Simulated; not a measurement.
Species: the aluminium ion Al2+. Configuration: [Ne] 3s1. Calculated with a radial shooting solver on a logarithmic mesh with Libxc functionals: scalar-relativistic Kohn-Sham, TASK exchange with Perdew-Wang LDA correlation, spin-polarised, spherical densities, finite nucleus; open shells are filled with parallel spins first; meta-GGA in the generalised Kohn-Sham scheme; Fermi nuclear charge, rms radius 3.061 fm.

Unscreened Slater integrals over Kohn-Sham orbitals (hartree). They are taken over the spin-up orbitals.

\begin{tabular}{lr}
integral & value \\ \hline
F0(3s,3s) & 0.40061 \\
F0(3s,2p) & 0.52624 \\
G1(3s,2p) & 0.035630 \\
F0(3s,2s) & 0.52393 \\
G0(3s,2s) & 0.028313 \\
F0(3s,1s) & 0.56961 \\
G0(3s,1s) & 0.013320 \\
F0(2p,2p) & 1.5414 \\
F2(2p,2p) & 0.70433 \\
F0(2p,2s) & 1.4890 \\
G1(2p,2s) & 0.89224 \\
F0(2p,1s) & 2.1834 \\
G1(2p,1s) & 0.28431 \\
F0(2s,2s) & 1.4563 \\
F0(2s,1s) & 2.0657 \\
G0(2s,1s) & 0.16502 \\
F0(1s,1s) & 7.8204 \\
\end{tabular}

The calculation behind this took 0.6 s of wall time on one thread of Arm Neoverse V2. The host was shared with other jobs, which can slow a run.
